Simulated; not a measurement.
A set of 12 reactions (hydrolysis), with CCSD(T)/CBS values in kJ/mol:

```csv
reaction,ΔE
`F[SiH]` + H₂O → `O[SiH]` + H–F,24.2
`[CH3][Ti]([F])([F])[F]` + H₂O → `[OH][Ti]([F])([F])[F]` + CH₄,-142.0
`[NH2][GaH][CH2]F` + H₂O → `[NH2][GaH][OH]` + `CF`,-86.2
`[SH][Ti]([Cl])([Cl])[Cl]` + H₂O → `[OH][Ti]([SH])([Cl])[Cl]` + HCl,19.9
`CC(=S)[O][GeH3]` + H₂O → `OC(=S)[O][GeH3]` + CH₄,-32.1
`F[SiH](F)[S][GeH3]` + H₂O → `O[SiH](F)[S][GeH3]` + H–F,38.8
`CO[Si](C)(O)Br` + H₂O → `C[Si](O)(O)Br` + CH₃OH,6.1
`[O]=[Nb]([Cl])([Cl])[Cl]` + H₂O → `[O]=[Nb]([OH])([Cl])[Cl]` + HCl,18.5
`[F][Sn]([F])([F])[SiH3]` + H₂O → `[OH][Sn]([F])([F])[SiH3]` + H–F,25.3
`NC#CO` + H₂O → `OC#CO` + NH₃,47.0
`C=C[Si](C)(O)F` + H₂O → `C=C[Si](O)(O)F` + CH₄,-112.6
`[AlH2][NH][SiH2]Br` + H₂O → `O[SiH2][NH][AlH2]` + HBr,6.2
```

Calculated with an electronic-structure code (gas phase, PBE0-D4/def2-TZVP geometries, no zero-point term in ΔE). CBS: MP2 limit from def2 TZ/QZ plus the TZ coupled-cluster correction, frozen cores. Small cases extrapolate CCSD(T) itself. Functionals use def2-TZVPP. B3LYP here is the variant with VWN-RPA as its local correlation; programs differ in this. def2 core potentials past Kr. For Br, Ga, Ge, Nb, Sn, Ti outer-core shells are correlated without core-valence functions, which leaves a few kJ/mol of doubt a bond. Scalar relativity is left out up to krypton. Each species was taken in one conformer, which may not be the lowest.

**Question.** Give the mean, mean absolute and largest difference (level minus CCSD(T)/CBS, kJ/mol) for: PBE-D4, r2SCAN-D4, PBE0-D4, B3LYP-D4, ωB97X-V, PBE, r2SCAN, SCS-MP2/def2-TZVPP, CCSD/def2-TZVPP, CCSD(T)/def2-TZVPP, HF/def2-QZVPP, MP2/def2-QZVPP, SCS-MP2/def2-QZVPP, HF/CBS(def2). (Estimate.)

**Answer.** The calculation gave: 
```
             level  mean  mean absolute  largest
            PBE-D4  -2.3            5.5    -15.1
         r2SCAN-D4  -5.2            6.5    -21.1
           PBE0-D4  -2.2            4.1    -14.8
          B3LYP-D4  -4.2            5.4    -14.8
           ωB97X-V  -5.9            7.0    -18.1
               PBE  -3.6            6.3    -18.6
            r2SCAN  -5.5            7.1    -22.1
SCS-MP2/def2-TZVPP  -4.3            4.5    -11.7
   CCSD/def2-TZVPP  -5.1            5.1    -13.1
CCSD(T)/def2-TZVPP  -4.5            4.5     -9.6
     HF/def2-QZVPP  -8.5           13.2    -25.1
    MP2/def2-QZVPP   0.3            4.1     10.8
SCS-MP2/def2-QZVPP  -1.5            3.0     -9.4
      HF/CBS(def2)  -8.4           13.2    -24.9
```

The largest T1 diagnostic in the set is 0.026, for `[SH][Ti]([Cl])([Cl])[Cl]` (customary mark 0.02).

CCSD(T)/CBS is a level of theory with its own doubt, and the functionals carry their triple-zeta basis error, so these figures describe this set and don't rank the functionals.

Wall-clock times of runs on species here (2 to 13 atoms): PBE-D4/def2-TZVPP single point (32 runs), 0.2 to 12 s each on 2 to 4 threads, plus one NVIDIA H100 GPU for 2 of the runs; B3LYP-D4/def2-TZVPP single point (32 runs), 0.25 to 24 s each on 2 to 4 threads, plus one NVIDIA H100 GPU for 2 of the runs; MP2/def2-QZVPP single point (22 runs), 3 to 69 s each on 2 to 4 threads, plus one NVIDIA H100 GPU for 3 of the runs; PBE0-D4/def2-TZVP vibrational analysis (27 runs), 0.8 s to 4.3 min each on 2 to 4 threads, plus one NVIDIA H100 GPU for one of the runs. They ran on various AMD EPYC, Arm Neoverse and Intel Xeon processors (where recorded). Some hosts and some GPUs were shared, and the program was a development build.
